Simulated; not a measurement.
Reactions of `N=C(Br)CO`.

Calculated with an electronic-structure code (gas phase, PBE0-D4/def2-TZVP geometries, no zero-point term in ΔE). CBS: MP2 limit from def2 TZ/QZ plus the TZ coupled-cluster correction, frozen cores. This one scheme is used for every species. DFT in def2-TZVPP. B3LYP here is the variant with VWN-RPA as its local correlation; programs differ in this. For Br, Ge outer-core shells are correlated without core-valence functions, which leaves a few kJ/mol of doubt a bond. Scalar relativity is left out up to krypton. Each species was taken in one conformer, which may not be the lowest.

```csv
reaction,B2PLYP (kJ/mol),PBE-D4 (kJ/mol),CCSD/CBS(def2) (kJ/mol),B3LYP-D4 (kJ/mol)
`N=C(Br)CO` + `NCS` → `NCSCO` + `N=CBr`,27,25,29,26
`N=C(Br)CO` + NH₃ → `N=C(N)Br` + CH₃OH,24,24,31,22
`N=C(Br)CO` + H–F → `N=C(F)CO` + HBr,9,16,13,9
`N=C(Br)CO` + HCl → `N=C(Cl)CO` + HBr,4,3,4,3
`N=C(Br)CO` + `[SH][GeH3]` → `OC[S][GeH3]` + `N=CBr`,54,51,53,51
```

(1) Give the CCSD(T)/CBS values in the same order. (An estimate is asked.)

Largest T1 diagnostic: 0.012, for `N=C(F)CO`.

Answers

(1) Computed: 29, 33, 19, 5, 53 kJ/mol.

Wall-clock times of runs on species here (2 to 12 atoms): PBE-D4/def2-TZVPP single point (14 runs), 0.2 to 3.8 s each; PBE0-D4/def2-TZVP vibrational analysis (12 runs), 1.2 s to 2.9 min each. They ran on 2 to 4 threads of various AMD EPYC and Arm Neoverse processors (where recorded). Some hosts were shared, so the times are rough. The program was a development build.
